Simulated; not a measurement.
The polonium ion Po48+, 36 electrons, occupied as [Kr] (the NIST ground configuration). Calculated with a radial shooting solver on a logarithmic mesh with Libxc functionals: Dirac Kohn-Sham, BLYP, spin-unpolarised, spherical densities, point nucleus. Some entries of the table are withheld. Estimate them.

| orbital | occ. | eigenvalue (hartree) | <1/r> (bohr^-1) | <r^2> (bohr^2) |
|---|---|---|---|---|
| 1s1/2 | 2 | -3512.863 | (1) | 0.0003352 |
| 2s1/2 | 2 | -707.6106 | 26.19 | 0.005004 |
| 2p1/2 | 2 | (2) | 26.10 | 0.003509 |
| 2p3/2 | 4 | (3) | 20.54 | 0.004681 |
| 3s1/2 | 2 | -236.7905 | 9.731 | 0.03158 |
| 3p1/2 | 2 | -226.3093 | 9.631 | 0.02855 |
| 3p3/2 | 4 | -205.3167 | 8.179 | 0.03434 |
| 3d3/2 | 4 | -188.7015 | 8.063 | 0.02589 |
| 3d5/2 | 6 | -184.2204 | 7.746 | 0.02743 |
| 4s1/2 | 2 | -111.1324 | 4.647 | 0.1255 |
| 4p1/2 | 2 | -106.5417 | 4.570 | 0.1230 |
| 4p3/2 | 4 | -99.65237 | 4.073 | 0.1405 |
| 4d3/2 | 0 | -92.54005 | 3.957 | 0.1314 |
| 4d5/2 | 0 | -91.07376 | 3.849 | 0.1362 |
| 5s1/2 | 0 | -64.41810 | 2.661 | 0.3658 |
| 5p1/2 | 0 | -62.20886 | 2.617 | 0.3691 |
| 5p3/2 | 0 | -59.22709 | 2.390 | 0.4100 |

Answer. 
(1) 1s1/2 <1/r> (bohr^-1): 105.4
(2) 2p1/2 eigenvalue (hartree): -683.7640
(3) 2p3/2 eigenvalue (hartree): -593.3287

Timing: the calculation behind this took 0.1 s (wall time) on one thread of AMD EPYC 7R43. The host was shared with other jobs, which can slow a run.
